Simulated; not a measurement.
Reactions of `FC(F)C1OC1(F)F`.

Program: an electronic-structure code. Geometries: PBE0-D4/def2-TZVP. ΔE: electronic, gas phase. CBS: MP2 limit from def2 TZ/QZ plus the TZ coupled-cluster correction, frozen cores. This one scheme is used for every species, atoms too. For atomizations the MP2-based limit and the directly extrapolated one differ by several kJ/mol either way, and by 10 to 25 for some Ge, Se and Sn compounds, so smaller differences from it don't rank the levels. Open shells (•) are unrestricted, without spin–orbit coupling. Spin–orbit coupling would lower the free atoms: a little for C, F, O. One conformer a species, not always the lowest.

(1) Order these by ΔE at CCSD(T)/CBS, lowest first. (An estimate is asked.)
A. `FC(F)C1OC1(F)F` + H₂ → `FC(F)[C@H]1O[C@H]1F` + H–F
B. `FC(F)C1OC1(F)F` → 3 C• + 4 F• + 2 H• + O•
C. `FC(F)C1OC1(F)F` + H₂ → `FC1(F)CO1` + `FCF`
D. `FC(F)C1OC1(F)F` + HCl → `FC(F)Cl` + `FC1(F)CO1`
E. `FC(F)C1OC1(F)F` → `FC1OC1(F)F` + `[CH]F`
F. `FC(F)C1OC1(F)F` + `CCO` → `CCOC(F)F` + `FC1(F)CO1`
G. `FC(F)C1OC1(F)F` + H–F → `FC1OC1(F)F` + `FCF`
H. `FC(F)C1OC1(F)F` → `F[C]F` + `FC1(F)CO1`

Largest T1 diagnostic: 0.018, for `[CH]F`.

Answers

(1) A (-18.5 kcal/mol), C (-10.4 kcal/mol), F (-3.5 kcal/mol), D (+7.7 kcal/mol), G (+12.3 kcal/mol), H (+59.2 kcal/mol), E (+94.6 kcal/mol), B (+996.4 kcal/mol).

Wall times of runs on species here (2 to 12 atoms): PBE0-D4/def2-TZVP relaxation (13 runs), 0.15 to 36 s each; PBE0-D4/def2-TZVP vibrational analysis (12 runs), 0.15 s to 3.2 min each. They ran on 2 to 4 threads of AMD EPYC 7R13 or Arm Neoverse V2 (where recorded). Some hosts were shared, and the program was a development build.
